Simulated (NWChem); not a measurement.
```csv
,SMILES,formula,geometry optimised at
A,BBr,BH2Br,PBE-D3(BJ)/def2-SVP
B,C(/N=[CH]\[GeH3])#N,C2H4GeN2,PBE-D3(BJ)/def2-SVP
C,[SeH][AlH][SeH],AlH3Se2,PBE0/def2-SVP
D,[OH][Ge@@H]([SiH3])[Cl],GeSiH5OCl,PBE0/def2-SVP
```

Question: Rank by dipole moment, lowest first, as NWChem gives it at B3LYP/pcseg-1. Flexible species stand in one conformer each, which need not be the lowest.

Answer: A (0.48 D), C (0.79 D), D (1.84 D), B (4.75 D)
